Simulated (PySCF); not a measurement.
C6H9N.
Bonds: N1–C2 (triple), C2–C3, C3–C4, C4–C5, C5–C6, C6–C7, C3–C7. Hydrogens: H8 on C3; H9, H10 on C4; H11, H12 on C5; H13, H14 on C6; H15, H16 on C7.

Method: PySCF 2.14.0, PBE0-D3(BJ)/def2-TZVP geometry optimisation, gas phase; density fitting, grid level 2; the optimiser is geomeTRIC in internal coordinates, started from a GFN2-xTB structure with every atom displaced at random (about 0.01 Å).

Step 0: E = -7852.1141 eV
```
atom  x, y, z in Å  |  force x, y, z in eV/Å
N1      2.9735    1.2386   -0.3519   -0.345  -0.083   0.136
C2      1.9899    0.8709    0.1260    0.842   0.210  -0.223
C3      0.7610    0.3800    0.7078    1.053   0.212   1.124
C4     -0.4126    1.1775    0.1976   -2.074  -0.682  -0.255
C5     -1.0714    0.2324   -0.8549   -0.297   0.448   1.124
C6     -0.8907   -1.1366   -0.2224    0.246  -0.076  -0.110
C7      0.5504   -1.0949    0.3298   -0.907  -0.231  -0.355
H8      0.8807    0.5059    1.8097   -0.135  -0.142  -0.629
H9     -0.1632    2.1332   -0.2183    0.289   0.546  -0.148
H10    -1.1506    1.3481    1.0116    0.466  -0.079  -0.357
H11    -2.1295    0.4726   -1.0295    0.316   0.048  -0.094
H12    -0.5230    0.2974   -1.7770    0.216   0.030  -0.623
H13    -1.6229   -1.2682    0.5791    0.069   0.000   0.097
H14    -1.0453   -1.9515   -0.9329    0.063  -0.031   0.040
H15     1.2463   -1.3926   -0.4571    0.039   0.007   0.115
H16     0.6789   -1.7524    1.1798    0.158  -0.175   0.158
```

Step 1: E = -7852.1826 eV
```
atom  x, y, z in Å  |  force x, y, z in eV/Å
N1      2.9529    1.2557   -0.4972   -0.284  -0.187   0.050
C2      2.0008    0.8559    0.0159    0.223   0.294   0.130
C3      0.8034    0.3907    0.6984   -0.377  -0.109  -0.102
C4     -0.4620    1.1599    0.2432    0.025  -0.026  -0.402
C5     -1.0350    0.2662   -0.8493   -0.077  -0.130  -0.237
C6     -0.8854   -1.1241   -0.2468   -0.153   0.106   0.428
C7      0.5100   -1.1039    0.3823    0.054  -0.047  -0.040
H8      0.9354    0.5274    1.7633    0.286   0.110   0.314
H9     -0.2249    2.1719   -0.1008   -0.114  -0.101   0.176
H10    -1.1885    1.2061    1.0699    0.320   0.094  -0.135
H11    -2.0662    0.5004   -1.1065   -0.136   0.091   0.056
H12    -0.4630    0.3411   -1.7870    0.061   0.054   0.262
H13    -1.6555   -1.2618    0.5326    0.213   0.008  -0.211
H14    -1.0000   -1.9294   -0.9635   -0.040  -0.157  -0.162
H15     1.2447   -1.4689   -0.3318    0.086  -0.064  -0.075
H16     0.6047   -1.7271    1.2748   -0.087   0.064  -0.051
```

Q: Estimate the geometry and energy of step 2. (The exact step hangs on the optimiser's Hessian estimate; all steps are aligned on step 1, rigid shifts and turns removed.)

A: E = -7852.2115 eV, largest force 0.165 eV/Å
```
atom  x, y, z in Å  |  force x, y, z in eV/Å
N1      2.9422    1.2547   -0.4872   -0.015  -0.037  -0.051
C2      1.9945    0.8638    0.0351    0.101   0.091   0.078
C3      0.7973    0.3907    0.7068   -0.146  -0.077   0.004
C4     -0.4568    1.1584    0.2256    0.025  -0.071  -0.083
C5     -1.0474    0.2602   -0.8512   -0.037  -0.043  -0.081
C6     -0.8871   -1.1302   -0.2480   -0.014   0.041   0.069
C7      0.5111   -1.1058    0.3776    0.060  -0.006  -0.063
H8      0.9502    0.5399    1.7789    0.027  -0.008  -0.034
H9     -0.2210    2.1676   -0.1124   -0.028   0.004   0.029
H10    -1.1582    1.2250    1.0596   -0.014   0.078   0.046
H11    -2.0827    0.5068   -1.0975    0.021   0.013   0.051
H12    -0.4674    0.3430   -1.7771    0.029  -0.002   0.041
H13    -1.6460   -1.2749    0.5286    0.015  -0.012  -0.021
H14    -1.0036   -1.9383   -0.9714    0.007   0.006  -0.010
H15     1.2509   -1.4709   -0.3371    0.002   0.014   0.017
H16     0.5958   -1.7299    1.2674   -0.034   0.008   0.008
```

The energy changes by -0.0290 eV. The first-order estimate −F·Δx gives -0.0523 eV and the mean of the old and new forces, exact on a quadratic surface, -0.0290 eV. The step makes an angle of 53° with the force vector and moves no atom by more than 0.037 Å.

What follows is the cost of the whole optimisation. On an Arm Neoverse V1 with one thread, shared host, this took 3.4 min of wall time and 1.3 GiB of memory at its peak.
